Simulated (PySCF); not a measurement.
pyrrole (C4H5N), singlet, geometry from GFN2-xTB, with bond 9-5 at 2.4 times its length.

Here is a job for PySCF.
```python
from pyscf import gto, scf, mcscf
import numpy

mol = gto.Mole()
mol.atom = '''
    H     0.023319   -0.005694    2.121335
    N     0.012260   -0.002994    1.115307
    C    -0.001043    1.107468    0.332876
    C     0.008294   -1.109239    0.326823
    C    -0.013699    0.707232   -0.974338
    C    -0.007764   -0.701991   -0.978186
    H    -0.000540    2.091539    0.758768
    H     0.017096   -2.095581    0.747335
    H    -0.042889    2.240201   -3.040296
    H    -0.014564   -1.336098   -1.842478
'''
mol.basis = '6-31g'
mol.charge = 0
mol.spin = 0
mol.verbose = 3
mol.build()

mf = scf.RHF(mol)
mf.kernel()
mc = mcscf.CASSCF(mf, 9, 10)
mc.fix_spin_(ss=0.0)
mc.kernel()
occ = numpy.linalg.eigvalsh(mc.fcisolver.make_rdm1(mc.ci, mc.ncas, mc.nelecas))[::-1]
ss = mc.fcisolver.spin_square(mc.ci, mc.ncas, mc.nelecas)[0]
print('natural occupations', occ.round(4), ' <S^2>', round(ss, 4))
```

Problem. What does this run give for the SCF-reference HOMO energy, SCF-reference dipole moment, SCF-reference HOMO-LUMO gap, nuclear repulsion energy, SCF-reference Mulliken (on the basis functions themselves) charges in atom order, natural occupations of the active orbitals?

Solution. 
* **SCF-reference HOMO energy**: -8.67 eV
* **SCF-reference dipole moment**: 4.01 D
* **SCF-reference HOMO-LUMO gap**: 8.78 eV
* **nuclear repulsion energy**: 158.6376 Eh
* **SCF-reference Mulliken (on the basis functions themselves) charges in atom order**: H1 0.40, N2 -0.86, C3 0.06, C4 0.12, C5 -0.01, C6 -0.33, H7 0.24, H8 0.23, H9 -0.09, H10 0.22
* **natural occupations of the active orbitals**: 1.99, 1.98, 1.94, 1.91, 1.48, 0.52, 0.09, 0.06, 0.02
